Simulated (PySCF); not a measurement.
C2H5ClSi, SMILES C(/[SiH3])=C/Cl. Heavy atoms are numbered as in [SiH3:1]/[CH:2]=[CH:3]\[Cl:4]. Hydrogens are named by the atom that carries them.

Coordinates come from a ωB97X-D3(BJ)/def2-SVP optimisation. The structure was generated by enumeration; whether it is a known compound was not checked.

The numbers are results of PySCF with PBE/def2-TZVP, not measurements.

ESP charges are fitted to the potential on shells at 1.4 to 2.0 van der Waals radii. Atomic charges (e), one atom of each kind:

```tsv
atom	ESP fit	IAO	meta-Löwdin	Löwdin
Si1 (SiH3)	0.12	0.55	0.42	0.23
C2 (CH)	-0.08	-0.45	-0.36	-0.34
C3 (CH)	-0.30	-0.14	-0.09	-0.48
Cl4	0.00	0.00	-0.03	0.39
H on Si1	-0.02	-0.10	-0.07	-0.02
H on C2	0.13	0.17	0.14	0.15
H on C3	0.22	0.17	0.14	0.13
```

Question: Give the Mayer and Wiberg (Löwdin basis) orders of the bonds. (An estimate is asked for; the answer gives what the named calculation found.)

Answer: 
```tsv
bond	Mayer	Wiberg
Si1–C2	0.98	1.16
C2–C3	1.90	2.16
C3–Cl4	1.13	1.73
```
